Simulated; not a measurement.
Reaction (cleavage of the Si–B bond): `CNB[SiH2]C` + `OB(O)O` → `C[SiH2]OB(O)O` + `BNC`

Isolated molecules relaxed with PBE0-D4/def2-TZVP; ΔE leaves out vibrations. CCSD(T)/CBS adds triple-zeta CCSD(T) − MP2 to the extrapolated MP2 energy (def2 sets, frozen cores). This one scheme is used for every species. Functionals use def2-TZVPP. One conformer a species, not always the lowest.

Problem. Is it downhill or uphill in electronic energy at CCSD(T)/CBS, and by how much? (Estimate.)

Solution. The calculation gave: Downhill: ΔE = -116.6 kJ/mol.

Problem. What do these levels give: PBE-D4, PBE0-D4, ωB97X-V, ωB97M-V, PBE0, HF/def2-TZVPP, SCS-MP2/def2-TZVPP, CCSD/def2-TZVPP, CCSD(T)/def2-TZVPP, MP2/def2-QZVPP, HF/CBS(def2), MP2/CBS(def2)? (An estimate is asked.)

Solution. Computed: PBE-D4 -95.3, PBE0-D4 -102.7, ωB97X-V -116.0, ωB97M-V -119.7, PBE0 -102.4, HF/def2-TZVPP -141.6, SCS-MP2/def2-TZVPP -125.0, CCSD/def2-TZVPP -118.9, CCSD(T)/def2-TZVPP -115.5, MP2/def2-QZVPP -122.8, HF/CBS(def2) -143.8, MP2/CBS(def2) -122.6 kJ/mol.

Largest T1 diagnostic among the species: 0.013.

From PBE to PBE0 (25 % exact exchange), in def2-TZVPP and without D4, ΔE moves by −7.4 kJ/mol. In def2-TZVPP, CCSD(T) changes the Hartree–Fock value by +26.1 kJ/mol (the triples alone add +3.4 kJ/mol) and MP2 changes it by +20.1 kJ/mol.

Wall-clock times of runs on species here (7 to 15 atoms): PBE-D4/def2-TZVPP single point (4 runs), 0.9 to 3 s each on 2 to 4 threads, plus one NVIDIA H100 GPU for one of the runs; PBE0-D4/def2-TZVP vibrational analysis (2 runs), 28 s to 2.9 min each on 4 threads. They ran on various AMD EPYC, Arm Neoverse and Intel Xeon processors. The hosts and some GPUs were shared, and the program was a development build.
